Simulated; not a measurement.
## Ligand exchange: B(CH3)2Cl + SnH2(CH3)(SiH3) → B(CH3)2(SiH3) + SnH2(CH3)Cl

Species: B(CH3)2Cl (chlorodimethylborane), singlet; SnH2(CH3)(SiH3), singlet; B(CH3)2(SiH3), singlet; SnH2(CH3)Cl, singlet. The partners trade Cl for SiH3: B–Cl and Sn–SiH3 bonds give way to B–SiH3 and Sn–Cl.

Shapes, held fixed at every level: PBE0-D4/def2-TZVP. Programs: an electronic-structure code. The zero-point and thermal change to 298 K, harmonic and unscaled (PBE0-D4/def2-TZVP), is -1.6 kJ/mol.

**Question.** Estimate ΔH(298 K) of this reaction.

**Answer.** The highest level, CCSD(T)/def2-TZVPP, gives ΔH(298 K) = +55.5 kJ/mol; the levels span +39.5 to +63.4. The column of differences is taken from that level and isn't an error. No measured value is set beside it here. For atoms past krypton def2 sets carry core potentials with scalar relativity. Correlated rows may include outer-core shells of Sn, which these sets cover unevenly.

| level | kind | ΔH(298 K) (kJ/mol) | less CCSD(T)/def2-TZVPP |
| --- | --- | --- | --- |
| HF/def2-TZVPP | Hartree–Fock | +39.5 | -16.0 |
| PBE-D4/def2-TZVPP | GGA | +54.3 | -1.2 |
| B3LYP-D4/def2-TZVPP | global hybrid | +49.0 | -6.5 |
| r2SCAN0-D4/def2-TZVPP | global hybrid | +53.7 | -1.8 |
| MP2/def2-TZVPP | perturbation theory | +60.3 | +4.8 |
| CCSD/def2-SVP | coupled cluster or CI | +63.4 | +7.9 |
| CCSD(T)/def2-TZVPP | coupled cluster or CI | +55.5 | 0.0 |

Time and hardware: 24 timed runs behind this (inputs of 8 to 13 atoms) took 1.8 s to 2.1 min of wall time each (median 3.9 s), on 2 to 4 threads of Arm Neoverse V1 or Arm Neoverse V2 (where recorded). Some hosts were shared, so the times are rough. The program was a development build.
